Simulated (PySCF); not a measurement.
C$_{6}$H$_{15}$N, triplet, at the geometry of the source list (a higher spin typed on purpose: for a closed-shell molecule this is an excited state) (in this run its highest filled SCF level lies above zero, so its values depend strongly on the basis, on diffuse functions most of all). Base run: HF/STO-3G in PySCF.

The PySCF input:
```python
from pyscf import gto, scf

mol = gto.M(
    atom='''
C    -1.63280000    2.00740000   -0.07850000
C    -0.53900000    1.21580000   -0.78680000
N     0.27560000    0.42480000    0.12060000
C    -0.46420000   -0.53370000    0.92190000
C    -1.15730000   -1.67550000    0.16420000
C     1.43080000   -0.12360000   -0.57030000
C     2.44520000   -0.76550000    0.36970000
H    -1.21380000    2.53510000    0.77460000
H    -2.05410000    2.73550000   -0.76830000
H    -2.43850000    1.36360000    0.26460000
H    -0.98980000    0.60180000   -1.58830000
H     0.13710000    1.92760000   -1.27090000
H     0.23150000   -0.95860000    1.64710000
H    -1.21220000    0.02310000    1.48840000
H    -0.43330000   -2.27640000   -0.38070000
H    -1.88830000   -1.28700000   -0.54060000
H    -1.67270000   -2.31900000    0.87260000
H     1.14470000   -0.84960000   -1.35370000
H     1.91850000    0.71640000   -1.07510000
H     2.08750000   -1.71390000    0.76200000
H     3.36980000   -0.95250000   -0.17220000
H     2.65550000   -0.09580000    1.19980000
''',
    basis='sto-3g',
    spin=2,
    verbose=3,
)

mf = scf.UHF(mol)
mf.kernel()
mo_i, mo_e, stable_i, stable_e = mf.stability(internal=True, external=True, return_status=True, nroots=6, tol=1e-6)
print('internally stable:', stable_i, ' externally stable:', stable_e)
if not stable_i:
    umf = mf.copy()
    umf.scf_summary = {}
    umf.kernel(umf.make_rdm1(mo_i, mf.mo_occ))
mf.analyze()
```

The bond that is stretched is that between atoms 10 and 1. A test that says stable can miss a lower solution.

Each row names what was changed in the base input (with any setting that the change needs).

```tsv
change	ΔE vs base (kcal/mol)	<S^2>	stability test says
base	0.000	2.011	internal instability
bond × 1.25	36.50	2.017	external instability
bond × 1.5	-86.9	2.010	external instability
bond × 1.8	-123.2	2.009	external instability
bond × 2.2	-139.3	2.009	external instability
bond × 3.0	-144.2	2.009	external instability
```

On stretching, the SCF can end on different states; <S^2> shows the spin contamination of each.
